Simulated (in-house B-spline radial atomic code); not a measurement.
# Rf5+: [Kr] (4d3/2)3 (4d5/2)6 4f14 5s2 5p6 5d10 5f14 6s2 6p6 (with a hole in an inner shell)

All numbers are computed (Dirac-Hartree-Fock, average of the jj configuration; Fermi nucleus of rms radius 5.95324 fm) with a B-spline radial code for spherical atoms, not measured.

Z_r = [3n² - l(l+1)]/(2<r>); Z_e = n√(-2ε); the last column is Slater's effective charge. Values are occupation-weighted means over j. An effective charge above Z reflects the relativistic contraction of the inner shells.

```
shell  electrons   ε (eV)  <r> (bohr)     Z_r     Z_e  Slater
   1s          2  -158170     0.01124  133.40  107.82  103.70
   2s          2   -31329     0.04623  129.77   95.97   99.85
   2p          6   -25537     0.04466  111.96   86.65   99.85
   3s          2  -8372.9      0.1213  111.32   74.42   92.75
   3p          6  -6764.1      0.1272   98.25   66.89   92.75
   3d         10  -5295.4      0.1188   88.39   59.18   82.85
   4s          2  -2390.8      0.2606   92.09   53.02   76.25
   4p          6  -1850.4      0.2829   81.31   46.65   76.25
   4d          9  -1297.8      0.2962   70.91   39.07   65.20
   4f         14  -811.45      0.2829   63.62   30.89   54.45
   5s          2  -634.43      0.5263   71.26   34.14   47.20
   5p          6  -453.52      0.5921   61.64   28.87   47.20
   5d         10  -258.83      0.6836   50.47   21.81   33.85
   6s          2  -148.35       1.131   47.76   19.81   15.35
   6p          6  -98.534       1.364   38.85   16.15   15.35
   5f         14  -88.003       0.882   35.71   12.72   22.45
```

The least bound orbital is 5f7/2 at -86.56 eV, while the most diffuse is 6p3/2 (<r> = 1.437 bohr against 0.8914 bohr): energy order and size order differ. The part-filled 4d shell lies below the filled 5f shell in orbital energy.

For the 1s electron the small component carries 17.1 % of the norm, the zero-frequency Breit interaction raises the level by 794.1 eV, self-energy by 590.1 eV, and vacuum polarisation lowers it by 179.7 eV.

Timing: the calculation behind this needed 1.7 s of wall time on one thread (processor not recorded).
